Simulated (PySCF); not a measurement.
Job file and geometry (Å, from GFN2-xTB) of an NMR shielding run on SMILES [SiH3]CCC[Se][SiH3], C3H12SeSi2, GIAO PBE0/pcSseg-1 NMR shielding, non-relativistic, gas phase in PySCF; density fitting, a coarse starting grid and PySCF grid level 2 are the driver's defaults:

```
$ OMP_NUM_THREADS=1 python probes_run.py task.json out

{"job": {"kind": "nmr", "xc": "PBE0", "basis": "pcSseg-1"}, "charge": 0, "multiplicity": 1}
Si    -3.436549     0.119800     0.178467
C     -1.643871     0.473900    -0.353877
C     -0.617010    -0.340327     0.426036
C      0.790151    -0.015929    -0.040794
Se     2.152879    -1.058223     0.953138
Si     3.968198    -0.205868    -0.113617
H     -3.595003     0.450633     1.594842
H     -3.735325    -1.295768    -0.039724
H     -4.329950     0.949565    -0.631288
H     -1.424121     1.536453    -0.225938
H     -1.526989     0.263684    -1.419657
H     -0.700637    -0.125404     1.494467
H     -0.803916    -1.408676     0.290596
H      0.917745    -0.256723    -1.098386
H      1.022237     1.039463     0.117354
H      3.849930    -0.495457    -1.542015
H      5.112053    -0.867204     0.492362
H      3.991417     1.242397     0.086382
```

Question: What does the program print?

Answer: 
```
coarse grid: 65360 points
cycle   1  E = -3101.0760687040  dE = -8.505e-01  |g| = 7.092e-01  |ddm| = 3.796e+00
cycle   2  E = -3101.0741105471  dE =  1.958e-03  |g| = 4.775e-01  |ddm| = 6.724e-01
cycle   3  E = -3101.1058473066  dE = -3.174e-02  |g| = 1.583e-01  |ddm| = 4.959e-01
cycle   4  E = -3101.1124016189  dE = -6.554e-03  |g| = 3.218e-02  |ddm| = 1.818e-01
cycle   5  E = -3101.1126332607  dE = -2.316e-04  |g| = 1.019e-02  |ddm| = 3.785e-02
cycle   6  E = -3101.1126598811  dE = -2.662e-05  |g| = 1.501e-03  |ddm| = 9.627e-03
cycle   7  E = -3101.1126602889  dE = -4.078e-07  |g| = 3.522e-04  |ddm| = 1.719e-03
final grid: 135016 points
cycle   8  E = -3101.1126416053  dE = -3.751e-08  |g| = 3.585e-04  |ddm| = 1.592e-03
cycle   9  E = -3101.1126415929  dE =  1.240e-08  |g| = 4.166e-04  |ddm| = 9.205e-04
cycle  10  E = -3101.1126416435  dE = -5.062e-08  |g| = 5.521e-05  |ddm| = 4.916e-04
cycle  11  E = -3101.1126416443  dE = -7.835e-10  |g| = 6.441e-06  |ddm| = 5.634e-05
converged SCF energy = -3101.1126416443

GIAO shielding tensors (ppm)
atom      isotropic    diamagn.    paramagn.     s11        s22        s33       span
  0 Si     419.965     878.681    -458.716    392.517    400.622    466.757     74.241
  1 C      173.139     251.289     -78.150    162.688    164.185    192.543     29.856
  2 C      154.894     249.672     -94.777    135.846    150.298    178.538     42.692
  3 C      150.037     250.586    -100.549    118.264    155.730    176.116     57.852
  4 Se    2052.587    3001.175    -948.588   1717.726   1786.328   2653.707    935.982
  5 Si     408.729     879.652    -470.923    361.886    401.170    463.133    101.246
  6 H       27.898      28.131      -0.233     24.376     26.413     32.906      8.531
  7 H       27.898      28.132      -0.234     24.375     26.415     32.905      8.530
  8 H       27.754      27.541       0.213     24.190     25.353     33.720      9.529
  9 H       30.963      32.128      -1.165     25.768     30.788     36.332     10.564
 10 H       30.962      32.137      -1.175     25.766     30.786     36.334     10.568
 11 H       30.062      33.211      -3.149     23.767     32.495     33.923     10.156
 12 H       30.062      33.218      -3.156     23.769     32.495     33.923     10.155
 13 H       29.215      33.937      -4.722     22.301     30.234     35.111     12.810
 14 H       29.215      33.930      -4.715     22.301     30.233     35.111     12.810
 15 H       27.059      28.831      -1.772     22.652     25.051     33.475     10.823
 16 H       27.138      28.108      -0.970     23.113     24.363     33.937     10.823
 17 H       27.060      28.827      -1.767     22.653     25.050     33.477     10.824
```

Relativistic effects, spin–orbit coupling among them, are left out; they matter for Se and for the light atoms bonded to it.

Size and cost of the density-fitted run: 200 basis functions, 35 s wall time on 1 thread of an Arm Neoverse V2, shared host; peak memory 0.85 GiB.
